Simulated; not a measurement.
`[OH][SnH2][O][SiH3]` + H₂ → `[SiH3][O][SnH3]` + H₂O at 600 K and 1 bar (hydrogenolysis of the Sn–O bond).

Computed with an electronic-structure code on PBE0-D4/def2-TZVP structures; ΔE is electronic, products minus reactants. CCSD(T)/CBS is the MP2 limit (def2-TZVPP, def2-QZVPP) plus CCSD(T) − MP2 in def2-TZVPP, frozen cores. This one scheme is used for every species. def2 core potentials past Kr. For Sn outer-core shells are correlated without core-valence functions, which leaves a few kJ/mol of doubt a bond. Each species was taken in one conformer, which may not be the lowest.

```json
{"species": "`[OH][SnH2][O][SiH3]`", "CCSD(T)/CBS energy (Eh)": "-657.12333", "H − E (kJ/mol)": "214.3", "S (J/(mol·K))": "485.1"}
{"species": "H₂", "CCSD(T)/CBS energy (Eh)": "-1.17544", "H − E (kJ/mol)": "43.9", "S (J/(mol·K))": "150.8"}
{"species": "`[SiH3][O][SnH3]`", "CCSD(T)/CBS energy (Eh)": "-581.91447", "H − E (kJ/mol)": "186.6", "S (J/(mol·K))": "451.0"}
{"species": "H₂O", "CCSD(T)/CBS energy (Eh)": "-76.37941", "H − E (kJ/mol)": "76.8", "S (J/(mol·K))": "212.8"}
```

H − E and S are ideal-gas, rigid-rotor, harmonic terms from PBE0-D4/def2-TZVP, for one conformer and one mirror image of each species. The MP2-based limit puts H₂ 0.8 mEh under its directly extrapolated value; such offsets cancel only in part. 1 Eh = 2625.50 kJ/mol, R = 8.31446 J/(mol·K).

**Question.** By hand: ΔE, ΔH, ΔS and ΔG.

**Answer.** ΔE = (-581.91447) + (-76.37941) − (-657.12333) − (-1.17544) = 0.00489 Eh = 12.8 kJ/mol. Δ(H − E) = 186.6 + 76.8 − 214.3 − 43.9 = 5.2, so ΔH = 18.0 kJ/mol. ΔS = 451.0 + 212.8 − 485.1 − 150.8 = 27.9 J/(mol·K). ΔG = 18.0 − 600 × (27.9)/1000 = 1.3 kJ/mol.

**Question.** By hand: the equilibrium constant, and the temperature at which ΔG would vanish if ΔH and ΔS stayed fixed.

**Answer.** log₁₀ K = −ΔG/(RT ln 10) = -0.1. ΔG = 0 at ΔH/ΔS = 645 K.

TΔS isn't small against ΔH here. The sign of ΔG lies within the doubt. A doubt of 5 kJ/mol in ΔE shifts log₁₀ K by 0.4 here. Other conformers and mirror images would add mixing entropy, several J/(mol·K) or more a flexible species. Modes under 60 cm⁻¹, often nearly free rotors, make the harmonic entropy too high. These are equilibria of isolated gas molecules and say nothing of rates. Largest T1 diagnostic: 0.014 (customary marks: 0.02 for closed shells, 0.045 for open ones).

Wall times of runs on species here (2 to 10 atoms): CCSD(T)/def2-QZVPP single point (2 runs), 0.15 to 1.4 s each on 2 threads; PBE0-D4/def2-TZVPP single point (4 runs), 0.05 to 2.7 s each on 2 to 4 threads; PBE0-D4/def2-TZVP relaxation (4 runs), 0.15 to 53 s each on 2 to 4 threads; MP2/def2-QZVPP single point (2 runs), 16 to 17 s each on 2 to 4 threads; CCSD(T)/def2-TZVPP single point (4 runs), 0.1 s to 2.8 min each on 2 to 4 threads; PBE0-D4/def2-TZVP vibrational analysis (4 runs), 0.15 s to 1.9 min each on 2 to 4 threads. The processor was Arm Neoverse V2 (where recorded). Some hosts were shared, so the times are rough. The program was a development build.
